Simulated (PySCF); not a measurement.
Intended: F$_{3}$S, charge +1, singlet, at a GFN2-xTB geometry, WB97X/def2-SVP run with PySCF.

The PySCF input:
```python
from pyscf import gto, scf, dft

mol = gto.M(
    atom='''
F     1.383452   -0.011926   -0.190439
S    -0.035473   -0.027435    0.486367
F    -0.640646    1.211416   -0.269060
F    -0.679743   -1.150717   -0.405153
''',
    basis='def2-svp',
    charge=1,
    spin=0,
    verbose=3,
)

mf = dft.RKS(mol)
mf.xc = 'wb97x'
mf.omega = 0
mf.kernel()
```

What the program printed (banner, timings and long lists left out):

```
converged SCF energy = -738.071306167226
```

Task: Find the mistake and give the fix.

Result: mf.omega = 0 was set on a range-separated functional. The run ends without an error, but with the wrong result: -738.07131 Eh against -696.85082 Eh for the correct input (-41.22 Eh). Mend: drop the line.
```diff
 mf.xc = 'wb97x'
-mf.omega = 0
 mf.kernel()
```
